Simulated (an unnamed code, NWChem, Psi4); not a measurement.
**Errors in the atomisation enthalpy at 298 K**

10 molecules; the atomisation enthalpy at 298 K in kJ/mol, computed less measured. Shapes, held fixed at every level: PBE0-D4/def2-TZVP. Thermal terms are harmonic and unscaled (PBE0-D4/def2-TZVP); the spin-orbit lowering of the free atoms is taken from their spectra. Programs: unnamed code, NWChem 7.3.0, Psi4 1.11. A level may come from different programs for different species; with the same settings they agree closely. Measured values: Active Thermochemical Tables, CRC Handbook of Chemistry and Physics, NIST-JANAF tables.

Levels: A = CAM-B3LYP/def2-SVPD; B = CCSD/def2-SVPD; C = CCSD/def2-TZVPP.

```tsv
molecule	from tabulated heats	A	B	C
AlClF2 (SMILES [F][Al]([F])[Cl])	1609	-46	-108	-75
B(OH)F2 (difluorohydroxyborane)	2280	+31	-118	-90
CH2Br2 (dibromomethane)	1373	-27	-110	-72
CH3I (methyl iodide)	1463	-19	-91	-59
CHBrClF (bromochlorofluoromethane)	1479	-20	-132	-101
CHCl2F (dichlorofluoromethane)	1541	-19	-136	-103
C2H3N (isocyanomethane)	2397	+24	-163	-136
C2HF3 (SMILES FC=C(F)F)	2378	+57	-142	-130
C3H3 (cyclopropenyl radical)	2318	+42	-138	-117
C3H6 (cyclopropane)	3405	+37	-162	-123
```

(1) Which level does best on this set, which worst, and which err to one side?

Answers

(1) 
```csv
level,kind,mean error,mean absolute error,worst case
CAM-B3LYP/def2-SVPD,range-separated hybrid,+6.0,32.2,C2HF3
CCSD/def2-SVPD,coupled cluster or CI,-130.0,130.0,C2H3N
CCSD/def2-TZVPP,coupled cluster or CI,-100.6,100.6,C2H3N
```

On this set CAM-B3LYP/def2-SVPD has the smallest mean absolute error and CCSD/def2-SVPD the largest. CCSD/def2-SVPD is too low in 10 of 10; CCSD/def2-TZVPP is too low in 10 of 10. The heats of AlClF2 come from older tables and can be uncertain by 10 kJ/mol or more. The molecules' own spin-orbit binding is left out, so errors for heavy halides read too negative. The tabulated values of B(OH)F2, C2H3N, C2HF3 are in doubt (older tables, estimates, or at odds with other calculations) and kept here. Over the 7 molecules whose values aren't doubted the mean absolute errors are A 30.0; B 125.3; C 92.9. A functional in a double-zeta set wins here by errors that cancel. For CCSD/def2-SVPD and CCSD/def2-TZVPP the error grows with the size of the molecule. Correlated wave functions converge slowly with the basis. CCSD also lacks the triples, which bind further. Open shells run unrestricted. For atoms past krypton def2 sets carry core potentials with scalar relativity. Relativity is left out for Br. Outer-core shells of Br, I are correlated in most correlated rows, in sets that cover them unevenly. The set is small.

Run times: PBE0-D4/def2-TZVP vibrational analysis in the unnamed code (10 runs, 4 to 9 atoms), 12 to 75 s each on 2 to 4 threads. The times give a sense of scale. Some hosts were shared, so the times are rough. The unnamed code was a development build.
